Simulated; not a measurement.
The first iterations of a band of F3HSi + H3N (9 atoms, charge 0, multiplicity 1).

These are results of an electronic-structure code, UKS B3LYP-D4/def2-SVP, not measurements.

| Quantity | Value |
| --- | --- |
| movable images | 5 |
| climbing image | yes |
| spring | 5.0 eV/Å² |
| optimiser | quadratic models (default) |
| start path | through a guess of the saddle point |
| force threshold | 0.05 eV/Å |
| iteration limit | 60 |
| end points | relaxed |

First end point:

```xyz
9
Properties=species:S:1:pos:R:3
Si -0.867 -0.976 -0.350
H 0.410 -1.688 -0.294
F -2.039 -1.991 -0.759
F -1.264 -0.339 1.070
F -0.853 0.199 -1.446
H 1.858 0.553 0.454
N 1.313 1.413 0.515
H 0.573 1.264 1.200
H 0.868 1.565 -0.389
```

Last end point:

```xyz
9
Properties=species:S:1:pos:R:3
Si -1.227 0.030 -0.294
H 2.709 -1.418 0.931
F -1.096 -1.187 -1.329
F -1.729 -0.502 1.132
F -2.416 0.950 -0.865
H 2.118 -0.994 0.701
N 0.266 0.795 -0.108
H 0.495 1.329 0.723
H 0.880 0.998 -0.889
```

| iteration | highest image above the first end (eV) | largest band force component (eV/Å) |
| --- | --- | --- |
| 1 | 3.745 | 11.165 |
| 2 | 1.814 | 3.913 |
| 3 | 1.890 | 3.645 |
| 4 | 1.672 | 1.444 |

Q: Does the band converge within its limit, and where does its top end?

A: It converged. It ended after 13 iterations with the highest image 1.615 eV above the first end. Neighbouring images differ by up to 1.8 eV, so the band resolves the path poorly. A vibrational analysis at the climbing image gives one clearly imaginary mode, 1470i cm⁻¹: a first-order saddle point. The orbitals were unrestricted but ended closed-shell.

Time of the run: 2.6 min on 2 threads of Intel(R) Xeon(R) Platinum 8375C CPU @ 2.90GHz (Ice Lake), on a shared host, peak memory 0.28 GiB.
